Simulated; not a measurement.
Tm18+, 51 electrons, occupied as [Kr] 4d9.5 4f5 5p0.5 (fractional occupations, a model configuration).

All-electron calculation, Dirac Kohn-Sham, PBE, spin-unpolarised, spherical densities, finite nucleus; open shells fill j = l - 1/2 first; Fermi nuclear charge, rms radius 5.2256 fm. Program: a radial shooting solver on a logarithmic mesh with Libxc functionals.

Energy parts (hartree):
total: -13459.9617
kinetic: 14913.9516
electron-nucleus: -32476.7832
Hartree: 4372.0172
exchange-correlation: -269.1473

Orbitals (lengths in bohr, moments of r in powers of bohr):
orbital  occ.  eigenvalue (hartree)  <1/r>
1s1/2       2             -2192.783  79.07
2s1/2       2             -384.0028  19.05
2p1/2       2             -366.8446  19.03
2p3/2       4             -330.8304  16.42
3s1/2       2             -99.64144  6.985
3p1/2       2             -92.09064  6.900
3p3/2       4             -84.47174  6.234
3d3/2       4             -71.58036  6.118
3d5/2       6             -69.91661  5.956
4s1/2       2             -32.59088  3.007
4p1/2       2             -29.50911  2.912
4p3/2       4             -27.64637  2.691
4d3/2       4             -22.53136  2.516
4d5/2     5.5             -22.16886  2.464
4f5/2       5             -15.82096  2.179
4f7/2       0             -15.74510  2.162
5s1/2       0             -14.87307  1.460
5p1/2     0.5             -13.66965  1.397
5p3/2       0             -13.12551  1.324
5d3/2       0             -11.17108  1.216
5d5/2       0             -11.06533  1.201

The highest occupied level is 5p1/2 at -371.97 eV. The configuration is held as typed, so some empty levels lie below it. Summed over all electrons, <r^2> = 8.631 bohr^2, which gives a Langevin (diamagnetic) susceptibility term of -6.84 x 10^-6 cm^3/mol. The electron density at the nucleus is 9.491e+05 e/bohr^3. The density falls to 0.001 e/bohr^3 at r = 1.78 bohr.

The calculation behind this needed 0.18 s (wall time) on one thread (processor not recorded).
